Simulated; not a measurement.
C5H12MoO3⁺, that is Mo(CtBu)(OH)3 with one electron fewer. Total charge 1; doublet. Geometry PBE-D4/def2-SVP, that of the neutral singlet.

| atom | x (Å) | y (Å) | z (Å) |
| --- | --- | --- | --- |
| Mo1 | 2.007 | 0.387 | 0.896 |
| C2 | 0.453 | 0.089 | 0.189 |
| C3 | -0.902 | -0.174 | -0.374 |
| C4 | -0.760 | -0.999 | -1.673 |
| C5 | -1.720 | -0.968 | 0.670 |
| C6 | -1.591 | 1.176 | -0.675 |
| H7 | -0.173 | -0.447 | -2.435 |
| H8 | -1.761 | -1.216 | -2.103 |
| H9 | -0.250 | -1.963 | -1.476 |
| H10 | -2.737 | -1.182 | 0.279 |
| H11 | -1.822 | -0.392 | 1.611 |
| H12 | -1.227 | -1.931 | 0.910 |
| H13 | -1.014 | 1.760 | -1.420 |
| H14 | -1.678 | 1.788 | 0.245 |
| H15 | -2.611 | 1.006 | -1.081 |
| O16 | 2.317 | -1.272 | 1.817 |
| H17 | 3.209 | -1.295 | 2.225 |
| O18 | 1.629 | 1.930 | 1.978 |
| H19 | 2.442 | 2.281 | 2.400 |
| O20 | 3.228 | 0.718 | -0.523 |
| H21 | 2.961 | 0.705 | -1.460 |

In the def2 sets Mo takes a core potential; there is no spin–orbit coupling.

Q: Estimate the α-spin orbital energies around the gap (eV) with PBE-D4/def2-TZVP, PBE0-D4/def2-TZVP.

A: 
```
orbital  PBE-D4/def2-TZVP  PBE0-D4/def2-TZVP
 HOMO−5            -12.64             -14.18
 HOMO−4            -12.47             -14.06
 HOMO−3            -12.41             -13.91
 HOMO−2            -12.35             -13.83
 HOMO−1            -11.48             -12.95
   HOMO            -11.24             -12.68
   LUMO             -7.64              -7.03
 LUMO+1             -7.40              -6.75
 LUMO+2             -6.44              -5.78
 LUMO+3             -6.20              -5.51
 LUMO+4             -5.96              -5.25
 LUMO+5             -5.30              -4.54
 β HOMO            -11.07             -12.46
 β LUMO            -10.76             -10.10
```

Wall time of the runs with 21 atoms in the input: PBE-D4/def2-TZVP single point, 23 s; PBE0-D4/def2-TZVP single point, 3.7 min. They ran on 4 threads of Arm Neoverse N1. Launch command: `dft run in.yaml --threads 4 --pin off --events-out ev --progress --plain --max-ram 4787MiB`. Each time covers all that its run computed. The hosts were shared, so the times are rough. The program was a development build.
